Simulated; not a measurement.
Input:

Input:
```yaml
crystal:
  periodic: [false, false, false]
  atoms:
    - {symbol: Se, position_ang: [-0.90749070, -0.00375848, 0.70316520]}
    - {symbol: Se, position_ang: [0.90749070, 0.00375848, -0.70316520]}
    - {symbol: H, position_ang: [-1.85026188, -0.03139265, -0.43895857]}
    - {symbol: H, position_ang: [1.85026188, 0.03139265, 0.43895857]}
basis:
  gaussian:
    orbitals: cc-pVQZ
hamiltonian:
  xc: pbe
total_charge: 1
magnetization: {spin_polarized: true, initial_magnetization: 1}
correlation: {method: rpa, electrons: outside_noble_gas}
```

Question: What final total energy does it print?

Answer: -4801.20783 Eh (RPA@PBE/cc-pVQZ). The basis has 196 functions.
